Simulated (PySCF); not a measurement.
# A fit for the 29Si shielding

GIAO PBE0/pcSseg-1 on GFN2-xTB geometries (PySCF 2.14.0 with density-fitted response routines, gas phase, non-relativistic):

```csv
SMILES,Hirshfeld charge (e) of Si,σ(Si) (ppm)
C#C[SiH2]/C(=C\SC)CC,0.336,426.8
C#C[SiH2]/C(C=C)=C/SC,0.349,418.4
C#C[SiH2]/C(=C/SC)CC#N,0.354,418.1
C#C[SiH2]/C(=C/SC)C(C)=S,0.306,440.4
C#C[SiH2]/C=C/SC,0.355,420.0
C#C[SiH2]/C(=C\SC)C(Cl)Cl,0.319,431.2
C#C[SiH2]/C(C#C)=C\SC,0.351,422.4
C#C[SiH2]/C(=C/SC)C(C)=O,0.330,428.4
C#C[SiH2]/C(=C/SC)CO,0.335,426.4
```

**Question.** Fit σ(Si) as a line in the Hirshfeld charge of Si. How well does it hold?

**Answer.** σ = 564.4 − 411.0 x, with x in e; correlation -0.97, rms deviation 1.6 ppm, largest 2.5 ppm at `C#C[SiH2]/C(C=C)=C/SC`. A charge says how many electrons sit at the atom, not how easily they circulate, so such a line holds only within like compounds.

**Question.** A further member, `C#C[SiH2]/C(C)=C\SC`, has x = 0.337. What does the line predict, and what does the calculation give?

**Answer.** The line gives 425.9 ppm; the calculation 425.8 ppm, a difference of -0.1 ppm, within the usual scatter of the fit.

Cost: 10 timed runs behind this (PBE0/pcSseg-1 NMR shielding; inputs of 15 to 21 atoms) took 29 to 85 s of wall time each (median 50 s), on one thread of Arm Neoverse V2. The hosts were shared, so the times are rough.
